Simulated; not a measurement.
Md LXXXIV, 18 electrons, occupied as [Ar] (the NIST ground configuration). Calculated with a radial shooting solver on a logarithmic mesh with Libxc functionals: scalar-relativistic Kohn-Sham, exchange-only LDA, spin-polarised, spherical densities, point nucleus.

Unscreened Slater integrals over Kohn-Sham orbitals (cm^-1). They are taken over the spin-up orbitals.

integral     value
F0(3p,3p)  1571800
F2(3p,3p)   778310
F0(3p,3s)  1594000
G1(3p,3s)  1035100
F0(3p,2p)  2086400
F2(3p,2p)   541110
G0(3p,2p)   221670
G2(3p,2p)   244860
F0(3p,2s)  2059400
G1(3p,2s)   180600
F0(3s,3s)  1621400
F0(3s,2p)  2109500
G1(3s,2p)   229530
F0(3s,2s)  2098100
G0(3s,2s)   187600
F0(2p,2p)  4253400
F2(2p,2p)  1989700
F0(2p,2s)  4121700
G1(2p,2s)  2427200
F0(2s,2s)  4061500

The run behind this took 0.12 s of wall time on one thread (processor not recorded).
